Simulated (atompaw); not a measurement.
# Building the PAW (atompaw) potential for Fe (Z = 26) (PBE, scalar-relativistic).

atompaw 4.2.0.5 was run on this input:

```
Fe 26
GGA-PBE scalarrelativistic loggrid 1500 logderivrange -9 5 351
4 4 3 0 0 0
4 0 1
4 1 1
3 2 6
0 0 0
c
c
v
v
c
v
v
v
2
1.70 1.65 1.70 1.65
n
n
y
0.65
n
custom polynom vanderbiltortho besselshape
3 0 vpsmatchnc
0.95
1.25
1.20
1.70
1.70
1.70
PWSCFOUT
UPFDX 0.0125d0 UPFXMIN -7.d0 UPFZMESH 26.d0
END
```

Command:

```bash
atompaw < Fe.input > Fe.log
```

The program printed (summary file):

```
Completed calculations for Fe (AE)

 Exchange-correlation type: GGA, Perdew-Burke-Ernzerhof

 Radial integration grid is logarithmic
 r0 =   3.1899155E-04 h =   8.2937802E-03   n =      1500 rmax =   8.0000000E+01

 Scalar relativistic calculation

 AEatom converged in  45 iterations
   nz     =  26.00
   delta  =       6.396489175033E-17

 All Electron Orbital energies:
  n  l      occupancy      energy
  1  0      2.0000000E+00 -5.1454010E+02
  2  0      2.0000000E+00 -6.0370341E+01
  3  0      2.0000000E+00 -7.0381498E+00
  4  0      1.0000000E+00 -4.6747360E-01
  2  1      6.0000000E+00 -5.1457381E+01
  3  1      6.0000000E+00 -4.5413802E+00
  4  1      1.0000000E+00 -1.5586321E-01
  3  2      6.0000000E+00 -6.7539309E-01

 Total energy
   Total                    :    -2544.59783619557948

 ---
 Completed calculations for Fe (SC)

 Exchange-correlation type: GGA, Perdew-Burke-Ernzerhof

 Radial integration grid is logarithmic
 r0 =   3.1899155E-04 h =   8.2937802E-03   n =      1500 rmax =   8.0000000E+01

 Scalar relativistic calculation

 SCatom converged in   1 iterations
   nz     =  26.00
   delta  =       1.274408573275E-17

 Valence Electron Orbital energies:
  n  l      occupancy      energy
   3  0      2.0000000E+00 -7.0381498E+00
   4  0      1.0000000E+00 -4.6747360E-01
   3  1      6.0000000E+00 -4.5413802E+00
   4  1      1.0000000E+00 -1.5586321E-01
   3  2      6.0000000E+00 -6.7539309E-01

 Total energy
   Total                    :    -2544.59783619742711
   Valence                  :     -328.30133222467464

 PAW parameters:
       lmax =            2
         rc =    1.7049393042408409
        irc =         1036
   rc_shape =    1.6630336874433231
    rc_vloc =    1.7049393042408409
    rc_core =    1.6630336874433231
   Vloc: VPS match (norm-conservation) with l= 3;e=   0.0000E+00
   Projector type: polynomial pseudization + Vanderbilt ortho.
   Bessel compensation charge shape zeroed at   1.6630E+00

 Number of basis functions     6
 No.   n  nodes  l      Energy         Cp coeff         Occ
  1    3    2    0   -0.7038150E+01  0.7872168E+01  0.2000000E+01
  2    4    3    0   -0.4674736E+00  0.7788799E+02  0.1000000E+01
  3    3    1    1   -0.4541380E+01  0.1915807E+01  0.6000000E+01
  4    4    2    1   -0.1558632E+00  0.1704173E+02  0.1000000E+01
  5    3    0    2   -0.6753931E+00 -0.1138273E+02  0.6000000E+01
  6  999    1    2    0.6500000E+00 -0.1788116E+01  0.0000000E+00

 Eigenvalues of overlap operator (in the basis of projectors):
    1        7.97346101E-01
    2        9.16753925E-01
    3        1.12334258E+00
    4        8.09114511E+01
    5        8.16705454E+02
    6        9.37758124E+05

 Orbital leakage outside PAW augmentation regions
   orb  is_core?  %out_of_sphere
   1 0    T          -0.00
   2 0    T           0.00
   3 0    F           1.09
   4 0    F          88.97
   2 1    T           0.00
   3 1    F           2.43
   4 1    F          96.54
   3 2    F          15.63

 Summary of PAW energies
   Total valence energy     :   -328.30132850375765
   Smooth energy            :     25.55108119847690
   One center               :   -353.85240970223452
   Smooth kinetic           :     64.50162601452638
   Vloc energy              :    -36.80582728581309
   Smooth exch-corr         :    -17.32620199398474
   One-center xc            :    -93.65533267294946
```

The run took about 7.4 s on one core of a shared server CPU.
